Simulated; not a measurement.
Ionisation ladder of radium, from Ra XLV to Ra LXVI. Each ion is in the ground configuration listed by NIST, and IE = E(next ion) - E(this ion). All-electron calculation, non-relativistic Kohn-Sham, PBE, spin-polarised, spherical densities, point nucleus; open shells are filled with parallel spins first (spin-orbit coupling, left out, can overturn this in heavy ions); relativity is left out, which matters for an element this heavy. Program: a radial shooting solver on a logarithmic mesh with Libxc functionals.

| species | configuration | E (hartree) | IE, Delta-SCF (eV) | IE, NIST (eV) | kind | error (eV) |
|---|---|---|---|---|---|---|
| Ra XLV | [Kr] 4d8 | -21851.1852 | 2350.3 | 2338 | theory | +12.3 |
| Ra XLVI | [Kr] 4d7 | -21764.8151 | 2415.8 | 2409 | theory | +6.8 |
| Ra XLVII | [Kr] 4d6 | -21676.0346 | 2481.7 | 2477 | theory | +4.7 |
| Ra XLVIII | [Kr] 4d5 | -21584.8357 | 2565.1 | 2544 | theory | +21.1 |
| Ra XLIX | [Kr] 4d4 | -21490.5699 | 2633.1 | 2662 | theory | -28.9 |
| Ra L | [Kr] 4d3 | -21393.8054 | 2701.4 | 2731 | theory | -29.6 |
| Ra LI | [Kr] 4d2 | -21294.5292 | 2770.1 | 2806 | theory | -35.9 |
| Ra LII | [Kr] 4d1 | -21192.7310 | 2838.9 | 2876 | theory | -37.1 |
| Ra LIII | [Kr] | -21088.4030 | 3102.9 | 3155 | theory | -52.1 |
| Ra LIV | [Ar] 3d10 4s2 4p5 | -20974.3738 | 3168.2 | 3224 | theory | -55.8 |
| Ra LV | [Ar] 3d10 4s2 4p4 | -20857.9456 | 3232.7 | 3298 | theory | -65.3 |
| Ra LVI | [Ar] 3d10 4s2 4p3 | -20739.1465 | 3316.3 | 3368 | theory | -51.7 |
| Ra LVII | [Ar] 3d10 4s2 4p2 | -20617.2733 | 3382.9 | 3682 | theory | -299.1 |
| Ra LVIII | [Ar] 3d10 4s2 4p1 | -20492.9549 | 3448.6 | 3762 | theory | -313.4 |
| Ra LIX | [Ar] 3d10 4s2 | -20366.2216 | 3621.1 | 3959 | theory | -337.9 |
| Ra LX | [Ar] 3d10 4s1 | -20233.1469 | 3693.0 | 4040 | semi-emp. | -347.0 |
| Ra LXI | [Ar] 3d10 | -20097.4315 | 6590.2 | 6565 | theory | +25.2 |
| Ra LXII | [Ar] 3d9 | -19855.2470 | 6746.8 | 6718 | theory | +28.8 |
| Ra LXIII | [Ar] 3d8 | -19607.3076 | 6904.2 | 6881 | theory | +23.2 |
| Ra LXIV | [Ar] 3d7 | -19353.5844 | 7062.1 | 7056 | theory | +6.1 |
| Ra LXV | [Ar] 3d6 | -19094.0555 | 7220.4 | 7222 | theory | -1.6 |
| Ra LXVI | [Ar] 3d5 | -18828.7089 | 7425.7 | 7380 | theory | +45.7 |

Reference values: NIST Atomic Spectra Database (exp. = measured, semi-emp. = semi-empirical, theory = theoretical value adopted there). The ionisation energy per charge of the ion left behind rises most, in proportion, at Ra LXI ([Ar] 3d10), from 61.550 to 108.04 eV. Relativity is left out here, which matters for elements this heavy. Open shells are spherical and high-spin; term and fine-structure splittings are not resolved.

Cost: 23 timed runs behind this took 0.1 to 0.15 s of wall time each (median 0.13 s), on one thread (processor not recorded).
